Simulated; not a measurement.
A basis-limit estimate, worked out

An elementary step of CH$_{6}$AlNO$_{2}$, closed shell (CH₆AlNO₂ ([CH3][NH][Al]([OH])[OH]) → AlHO₂ ([O][Al][OH]) + CH₅N ([CH3][NH2]) (still joined by a long Al–N bond); bonds formed: N2–H5; bonds broken: O4–H5; bonds weakened to dative contacts: Al1–N2). “Start” is the structure reached by relaxing down from the saddle towards the reactants; PBE0-D4/def2-TZVP structures. The saddle:

```xyz
11
angstrom
Al 1.1721 -0.4425 0.8753
N 0.1697 0.3531 -0.5815
C -1.2745 0.5671 -0.5540
O 1.7028 1.0817 1.1797
H 0.8218 1.1435 0.0395
O 1.1689 -2.0699 1.3059
H 0.5086 0.2510 -1.5302
H -1.5685 1.3968 -1.2015
H -1.5778 0.8197 0.4643
H -1.8262 -0.3252 -0.8615
H 0.7032 -2.7751 0.8640
```

Program: an electronic-structure code. Basis: def2-TZVPP and def2-QZVPP. Cores are frozen in the correlated methods.

Energies in eV:

| quantity | saddle | start |
| --- | --- | --- |
| Hartree–Fock, triple zeta (X = 3) | -13268.74634 | -13271.64977 |
| Hartree–Fock, quadruple zeta (X = 4) | -13269.27776 | -13272.19679 |
| MP2 correlation, X = 3 | -26.56815 | -25.80976 |
| MP2 correlation, X = 4 | -28.54492 | -27.78455 |
| CCSD(T) correlation, X = 3 | -28.09040 | -27.42958 |

**Question.** Work out the barrier at the basis limit: extrapolate Hartree–Fock as E(X) = E∞ + A exp(−7.88 √X) and the MP2 correlation as E(X) = E∞ + B X^−2.97 (the exponents that Neese and Valeev fitted for def2-TZVPP and QZVPP), then add CCSD(T) − MP2 in triple zeta.

**Answer.** Each step is linear, so take the differences first (saddle − start): Hartree–Fock 2.90343 (X = 3) and 2.91903 (X = 4); MP2 correlation -0.75839 and -0.76037; CCSD(T) correlation -0.66082.
Two points give E∞ = E(4) + w [E(4) − E(3)], with w = 1/(exp(7.88 (2 − √3)) − 1) = 0.1377 for Hartree–Fock and w = 1/((4/3)^2.97 − 1) = 0.7407 for the correlation.
Hartree–Fock: 2.91903 + 0.1377 × 0.01560 = 2.9212 eV.
MP2 correlation: -0.76037 + 0.7407 × (-0.00198) = -0.7618 eV.
CCSD(T) − MP2: -0.66082 − (-0.75839) = 0.0976 eV.
Sum: 2.9212 + (-0.7618) + 0.0976 = 2.2570 eV, or 52.05 kcal/mol. Plain CCSD(T) in triple zeta gives 2.2426 eV, so the larger basis shifts the result by 0.0144 eV.

The T1 diagnostic stays at or below 0.019.

Labels in which every atom is bracketed show which atoms are joined, not bond orders.

For scale, one of the runs: CCSD(T)/def2-TZVPP, 250 basis functions, launched by `dft run in.yaml --threads 4 --pin off --events-out ev --progress --plain --max-ram 9574MiB`. Hardware: 4 CPU threads of an Arm Neoverse V1, shared host. Wall time 2.8 min; peak host memory 5.5 GiB.
